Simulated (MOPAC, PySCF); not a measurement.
C2H6OSi, SMILES `C[Si@@H]1CO1`, neutral singlet in the gas phase. 

Z-matrix (Å, degrees):
```
Si
O 1 1.6636
C 2 1.4988 1 69.60
H 3 1.0863 2 112.27 1 115.83
H 3 1.0868 4 113.32 2 -128.37
H 1 1.4770 2 116.08 3 -108.89
C 1 1.8560 6 112.98 2 141.00
H 7 1.0905 1 110.65 6 177.77
H 7 1.0924 8 108.72 1 121.78
H 7 1.0925 8 108.40 9 116.79
```
Charge 0, spin multiplicity 1.

All levels are single points at this geometry (B3LYP-D3(BJ)/def2-TZVP); Pople sets use spherical d functions. Orbital energies aren't observables, and empty levels follow the basis.

| level | HOMO (eV) | LUMO (eV) | gap (eV) | dipole (D) | vertical IE, Delta-SCF (eV) |
|---|---|---|---|---|---|
| B3LYP-D3(BJ)/def2-TZVP in PySCF | -7.20 | -0.12 | 7.08 | 2.35 | 9.71 |
| B3LYP/LANL2DZ in PySCF | -7.22 | 0.15 | 7.37 | 2.96 | – |
| BP86/6-31G* in PySCF | -6.00 | -0.39 | 5.61 | 2.16 | – |
| HF/3-21G in PySCF | -10.28 | 3.92 | 14.20 | 3.15 | – |
| HF/STO-3G in PySCF | -7.63 | 9.98 | 17.62 | 2.30 | – |
| PM6 in MOPAC | -9.80 | 0.16 | 9.96 | 2.84 | – |
